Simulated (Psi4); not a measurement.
Intended: BiCl3 (SMILES [Cl][Bi]([Cl])[Cl]), singlet, geometry from GFN2-xTB (such geometries of metal compounds can be far from the true shape) (core potentials on Bi), TPSS/def2-SV(P) (Psi4).

Psi4 was given this input:
```
memory 2 GB

molecule mol {
0 1
Bi   -0.00428098   -0.00067467    0.50283800
Cl   -1.83162453   -0.99302219   -0.83533113
Cl    0.06534181    2.09049123   -0.81504384
Cl    1,78718399   -1.09417508   -0.80465760
}

set basis def2-sv(p)
set reference rks

energy('tpss')
print_variables()
```

What the program printed (banner, timings and long lists left out):

```
Traceback (most recent call last):
  File "psi4", line 375, in <module>
  File "<string>", line 15, in <module>
  File "site-packages/psi4/driver/molutil.py", line 285, in geometry
  File "site-packages/qcelemental/molparse/from_string.py", line 263, in from_string
  File "site-packages/qcelemental/molparse/from_string.py", line 237, in from_string
  File "site-packages/qcelemental/molparse/from_string.py", line 218, in parse_as_psi4_ish

qcelemental.exceptions.MoleculeFormatError: Unprocessable Molecule remnants under [psi4, xyz, xyz+, psi4+]:
Cl    1,78718399   -1.09417508   -0.80465760

Printing out the relevant lines from the Psithon --> Python processed input file:
    from psi4.driver.wrapper_database import database, db, DB_RGT, DB_RXN
    from psi4.driver.wrapper_autofrag import auto_fragments
    psi4_io = core.IOManager.shared_object()
    core.set_memory_bytes(2000000000)

--> mol = geometry("""
    0 1
    Bi   -0.00428098   -0.00067467    0.50283800
    Cl   -1.83162453   -0.99302219   -0.83533113
    Cl    0.06534181    2.09049123   -0.81504384
    Cl    1,78718399   -1.09417508   -0.80465760

!------------------------------------------------------------------!
!                                                                  !
!  Unprocessable Molecule remnants under [psi4, xyz, xyz+, psi4+]: !
! Cl    1,78718399   -1.09417508   -0.80465760                     !
!                                                                  !
!------------------------------------------------------------------!
```

Q: Why isn't this the intended calculation, and what should change?

A: A coordinate of atom 4 has a decimal comma. The program stops before any SCF cycle: `qcelemental.exceptions.MoleculeFormatError: Unprocessable Molecule remnants under [psi4, xyz, xyz+, psi4+]:`. Mend: use a decimal point.
```diff
 0 1
-Bi   -0.00428098   -0.00067467    0.50283800
-Cl   -1.83162453   -0.99302219   -0.83533113
-Cl    0.06534181    2.09049123   -0.81504384
-Cl    1,78718399   -1.09417508   -0.80465760
+  Bi   -0.004281   -0.000675    0.502838
+  Cl   -1.831625   -0.993022   -0.835331
+  Cl    0.065342    2.090491   -0.815044
+  Cl    1.787184   -1.094175   -0.804658
 }
```
The mended run converges to -1594.92442 Eh.
